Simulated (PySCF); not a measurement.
**[Mo(CN)6]3- by CASSCF and spin-orbit coupling**

[Mo(CN)6]3-: Mo(III) (d3), charge -3. The structure is a PBE0-D3(BJ)/def2-SVP, IEF-PCM water geometry optimised for multiplicity 4; coordination octahedral, point group Oh, metal–donor distances 2.17 Å.

The d shell alone is too small an active space for [Mo(CN)6]3- (an active orbital has only 0.55 squared overlap with the free ion's shell): its levels, fitted parameters, g values and moments show what this model gives and aren't sound predictions.

```
13

Mo    0.000    0.000    0.000
C     0.000    2.174    0.000
N     0.000    3.344    0.000
C     0.000   -2.174    0.000
N     0.000   -3.344    0.000
C     0.000    0.000    2.174
N     0.000    0.000    3.344
C     0.000    0.000   -2.174
N     0.000    0.000   -3.344
C     2.174    0.000    0.000
N     3.344    0.000    0.000
C    -2.174    0.000    0.000
N    -3.344    0.000    0.000
```

Method (PySCF 2.14, density fitting): CASSCF(3,5) with orbitals averaged over all microstates of the shell, strongly contracted NEVPT2 on the averaged canonical orbitals; basis x2c-TZVPall on the metal, x2c-SVPall elsewhere; spin-free X2C; IEF-PCM water; spin-orbit coupling by state interaction with the mean-field operator over all roots.

## Spin-free states

| 2S+1 | deg. | symmetry | free-ion term | CASSCF / cm⁻¹ | NEVPT2 / cm⁻¹ | f(ED) | occupations |
| --- | --- | --- | --- | --- | --- | --- | --- |
| 4 | 1 | 4A2g | 4F 1.00 | 0 | 0 | – | 1.0 1.0 1.0 0.0 0.0 |
| 2 | 2 | 2Eg | 2G 0.56 | 12109 | 10202 | – | 1.0 1.0 1.0 0.0 0.0 |
| 2 | 3 | 2T1g | 2H 0.35 | 12570 | 10584 | – | 1.0 1.0 1.0 0.0 0.0 |
| 2 | 3 | 2T2g | 2D 0.50 | 19929 | 16487 | – | 1.0 1.0 1.0 0.0 0.0 |
| 4 | 3 | 4T2g | 4F 1.00 | 41574 | 44948 | 0 | 0.7 0.7 0.7 0.5 0.5 |
| 4 | 3 | 4T1g | 4P 0.72 | 48229 | 49805 | 0 | 0.7 0.7 0.7 0.5 0.5 |
| 2 | 1 | 2A1g | 2G 1.00 | 50774 | 52838 | – | 0.7 0.7 0.7 0.5 0.5 |
| 2 | 3 | 2T2g | 2G 0.55 | 51862 | 53448 | – | 0.7 0.7 0.7 0.5 0.5 |
| 2 | 3 | 2T1g | 2H 0.59 | 52828 | 54199 | – | 0.7 0.7 0.7 0.5 0.5 |
| 2 | 2 | 2Eg | 2D 0.51 | 54340 | 55457 | – | 0.7 0.7 0.7 0.5 0.5 |
| 2 | 3 | 2T1g | 2F 0.44 | 56713 | 56932 | – | 0.7 0.7 0.7 0.5 0.5 |
| 2 | 3 | 2T2g | 2F 0.56 | 60344 | 59225 | – | 0.7 0.7 0.7 0.5 0.5 |
| 2 | 1 | 2A2g | 2F 1.00 | 62574 | 61234 | – | 0.7 0.7 0.7 0.5 0.5 |
| 2 | 2 | 2Eg | 2D 0.85 | 71519 | 67768 | – | 0.7 0.7 0.7 0.5 0.5 |
| 4 | 3 | 4T1g | 4F 0.72 | 84694 | 90599 | 0 | 0.3 0.3 0.3 1.0 1.0 |
| 2 | 3 | 2T1g | 2H 0.62 | 92927 | 97555 | – | 0.3 0.3 0.3 1.0 1.0 |
| 2 | 3 | 2T2g | 2G 0.38 | 94355 | 98313 | – | 0.3 0.3 0.3 1.0 1.0 |
| 2 | 3 | 2T1g | 2F 0.48 | 98176 | 100977 | – | 0.3 0.3 0.3 1.0 1.0 |
| 2 | 3 | 2T2g | 2D 0.66 | 110098 | 108944 | – | 0.3 0.3 0.3 1.0 1.0 |
| 2 | 2 | 2Eg | 2D 0.41 | 137658 | 143502 | – | 0.0 0.0 0.0 1.5 1.5 |

Energies are counted from the ground state at NEVPT2 level. Weights follow the labels. f(ED) is the electric-dipole oscillator strength from the ground state at the fixed geometry, without vibronic coupling; occupations, where given, run over the ligand-field orbitals from the lowest.

## Ligand-field fit

| cm⁻¹ | CASSCF |
| --- | --- |
| 10Dq | 41031 |
| B | 565 |
| B, free ion | 816 |
| C | 2302 |
| C, free ion | 3285 |
| rms of the fit | 466 |

| orbital | CASSCF / cm⁻¹ | metal share | main function |
| --- | --- | --- | --- |
| 1 | 0 | 0.90 | degenerate set |
| 2 | 0 | 0.90 | degenerate set |
| 3 | 0 | 0.90 | degenerate set |
| 4 | 41031 | 0.79 | degenerate set |
| 5 | 41031 | 0.79 | degenerate set |

ζ = 630 cm⁻¹, against 788 for the free ion.

Spin-orbit levels:

| E / cm⁻¹ | deg. | make-up | g (S′ = 1/2) |
| --- | --- | --- | --- |
| 0.0 | 4 | 1.00 4A2g | – |
| 10189.0 | 4 | 0.99 2Eg | – |
| 10531.1 | 4 | 0.99 2T1g | – |
| 10649.8 | 2 | 1.00 2T1g | 0.61 0.61 0.61 |
| 16538.5 | 4 | 0.98 2T2g | – |
| 16643.8 | 2 | 1.00 2T2g | 1.98 1.98 1.98 |
| 44734.9 | 2 | 1.00 4T2g | 2.93 2.93 2.93 |
| 44868.8 | 4 | 0.99 4T2g | – |
| 45087.5 | 4 | 0.99 4T2g | – |
| 45124.8 | 2 | 1.00 4T2g | 2.40 2.40 2.40 |

Only the lowest levels are listed: 32 of 120 states.

## Magnetism

The ground multiplet follows a spin Hamiltonian with S = 3/2, g = 1.978, 1.978, 1.978, D = 0 (spin-orbit part alone); the lowest levels hold 100 % of the spin-free ground state. μeff is 3.83 μB at 300 K and 3.83 μB at 10 K; the spin-only value is 3.88 μB.

| T / K | χT / cm³ K mol⁻¹ | μeff / μB |
| --- | --- | --- |
| 2 | 1.834 | 3.83 |
| 5 | 1.834 | 3.83 |
| 10 | 1.834 | 3.83 |
| 20 | 1.835 | 3.83 |
| 30 | 1.835 | 3.83 |
| 50 | 1.835 | 3.83 |
| 75 | 1.835 | 3.83 |
| 100 | 1.836 | 3.83 |
| 150 | 1.837 | 3.83 |
| 200 | 1.837 | 3.83 |
| 250 | 1.838 | 3.83 |
| 300 | 1.839 | 3.83 |

Powder magnetisation at 2 K: 0.80 μB at 0.5 T, 1.47 μB at 1 T, 2.29 μB at 2 T, 2.66 μB at 3 T, 2.89 μB at 5 T, 2.95 μB at 7 T.

NEVPT2 on the d shell alone tends to put d–d bands too high for such charged or covalently bound ions.

The job took 49 s on one thread of Arm Neoverse V1 (shared host), with 231 basis functions and a peak of 1.1 GiB, launched as `OMP_NUM_THREADS=1 python lf_run.py task.json out`.
